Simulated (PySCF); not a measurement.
# Frontier levels across methods

Compound: Ge₂H₁₀SSi₂.
Geometry (PBE0-D3(BJ)/def2-SVP, Å), atoms numbered from 1 in this order:
```
atom  x, y, z in Å
Si1    2.257   -1.096    0.050
S2     1.041   -0.571    1.737
Ge3    0.390    1.477    1.069
Ge4   -1.060    1.161   -0.853
Si5   -2.124   -0.949   -0.533
H6     3.445   -0.198   -0.066
H7     2.701   -2.502    0.268
H8     1.479   -1.006   -1.224
H9    -0.377    2.031    2.283
H10    1.641    2.339    0.805
H11   -2.093    2.305   -0.913
H12   -0.241    1.191   -2.157
H13   -1.143   -2.054   -0.740
H14   -2.671   -1.013    0.855
H15   -3.248   -1.107   -1.507
```

Basis pcSseg-1 throughout (PySCF), one geometry. One conformer (not necessarily the lowest) at the PBE0-D3(BJ)/def2-SVP geometry, without solvent, vibrations or thermal averaging. The calculation is non-relativistic, for germanium too.

Task: How do the orbital energies, the gap and the dipole change with the method?

Result: 
```
   method                    kind  HOMO (eV)  LUMO (eV)  gap (eV)  μ (D)  SCF cycles
     BLYP                     GGA      -5.90      -1.25      4.65   1.28          13
    B97-D                     GGA      -6.05      -1.32      4.73   1.33          12
      PBE                     GGA      -6.09      -1.42      4.67   1.33          13
     OPBE                     GGA      -6.10      -1.24      4.86   1.43          12
      KT3                     GGA      -6.16      -1.38      4.78   1.34          12
      LDA                     LDA      -6.17      -1.67      4.50   1.36          13
      KT2                     GGA      -6.17      -1.57      4.61   1.31          12
     BP86                     GGA      -6.20      -1.54      4.66   1.33          13
    B3LYP           global hybrid      -6.98      -0.77      6.20   1.40          11
    B97-2           global hybrid      -7.00      -0.63      6.37   1.46          11
     PBE0           global hybrid      -7.24      -0.64      6.60   1.46          11
 mPW1PW91           global hybrid      -7.26      -0.64      6.62   1.47          11
BHandHLYP           global hybrid      -8.20       0.31      8.52   1.53          10
CAM-B3LYP  range-separated hybrid      -8.43       0.45      8.89   1.50          10
  wB97X-D  range-separated hybrid      -9.01       1.06     10.07   1.57          12
       HF            Hartree–Fock      -9.78       2.57     12.35   1.69          10
  LC-wPBE  range-separated hybrid      -9.78       1.48     11.26   1.64          11
```

The HOMO spans 3.89 eV, from BLYP down to LC-wPBE, and the gap runs from 4.50 eV (LDA) to 12.35 eV (HF). Over the methods BLYP (0 %), B97-D (0 %), PBE (0 %), OPBE (0 %), KT3 (0 %), LDA (0 %), KT2 (0 %), BP86 (0 %), B3LYP (20 %), B97-2 (21 %), PBE0 (25 %), mPW1PW91 (25 %), BHandHLYP (50 %), HF (100 %), a straight line through the gap against the share of exact exchange rises by 0.77 eV for each 10 % (correlation coefficient 0.999). The dipole ranges from 1.28 D (BLYP) to 1.69 D (HF). This basis has no diffuse functions.

The vertical ΔSCF ionisation energy at wB97X-D/def2-SVPD is 8.98 eV; −ε(HOMO) comes closest to it with wB97X-D (9.01 eV).

Time and hardware: 18 timed runs behind this (inputs of 15 atoms) took 24 s to 3.1 min of wall time each (median 44 s), on one thread (processor not recorded). Of these: HF/pcSseg-1 NMR shielding, 24 s; BHandHLYP/pcSseg-1 NMR shielding, 38 s; OPBE/pcSseg-1 NMR shielding, 42 s; KT2/pcSseg-1 NMR shielding, 44 s; wB97X-D/pcSseg-1 NMR shielding, 56 s; TDDFT wB97X-D/def2-SVPD, 3.1 min. The times give a sense of scale, and aren't a controlled comparison.
